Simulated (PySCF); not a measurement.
Trends in electronic spectra. The calculation used TDDFT B3LYP/def2-SVPD, vertical, gas phase, core orbitals frozen in the response in PySCF 2.14.0, density-fitted response routines. Geometries: PBE0-D3(BJ)/def2-SVP; one conformer of each isolated species. Triplets are in the Tamm–Dancoff approximation.

Question: Rank by computed HOMO energy, lowest first.
A. `CCC1=CC=CC=C1N`
B. `CNCc1ccccc1`
C. `c1ccc(c(c1)NC)C`
D. `NCCCF`
E. `C#C[C@@H]1CCC[C@@H]2O[C@H]12`

Answer: E (-7.40 eV), D (-6.85 eV), B (-6.27 eV), A (-5.65 eV), C (-5.44 eV).

```tsv
SMILES	HOMO (eV)	α (au)	f (S1)	S1 (eV)	LUMO (eV)	S1 mainly
C#C[C@@H]1CCC[C@@H]2O[C@H]12	-7.40	91.8	0.000	6.53	0.30	H-1→L+1 (30%)
NCCCF	-6.85	49.5	0.011	6.08	0.34	H→L (96%)
CNCc1ccccc1	-6.27	104.2	0.002	5.07	-0.39	H→L (92%)
CCc1ccccc1N	-5.65	104.8	0.050	4.70	-0.23	H→L (88%)
CNc1ccccc1C	-5.44	106.6	0.051	4.64	-0.10	H→L (89%)
```

H and L stand for HOMO and LUMO.

- `C#C[C@@H]1CCC[C@@H]2O[C@H]12`: Löwdin shares by element: HOMO carbon 58% or more, oxygen 24% (atoms not listed hold the other 18%); LUMO carbon 18% or more, hydrogen 18% or more (atoms not listed hold the other 64%).
- `NCCCF`: Löwdin shares by element: HOMO nitrogen 62%, carbon 13% or more, hydrogen 13% or more; LUMO hydrogen 26% or more, carbon 17% or more, nitrogen 11% (atoms not listed hold the other 46%).
- `CNCc1ccccc1`: Löwdin shares by element: HOMO nitrogen 52%, carbon 18% or more, hydrogen 6% or more (atoms not listed hold the other 24%); LUMO (one of a set within 0.03 eV) carbon 65% or more (atoms not listed hold the other 35%).
- `CCc1ccccc1N`: Löwdin shares by element: HOMO carbon 43% or more, nitrogen 25% (atoms not listed hold the other 32%); LUMO carbon 68% or more (atoms not listed hold the other 32%).
- `CNc1ccccc1C`: Löwdin shares by element: HOMO carbon 38% or more, nitrogen 27% (atoms not listed hold the other 35%); LUMO carbon 71% or more (atoms not listed hold the other 29%).

Run times: 5 timed runs behind this (TDDFT B3LYP/def2-SVPD; inputs of 13 to 20 atoms) needed 39 s to 16 min of wall time each (median 5.6 min), on one thread (processor not recorded).
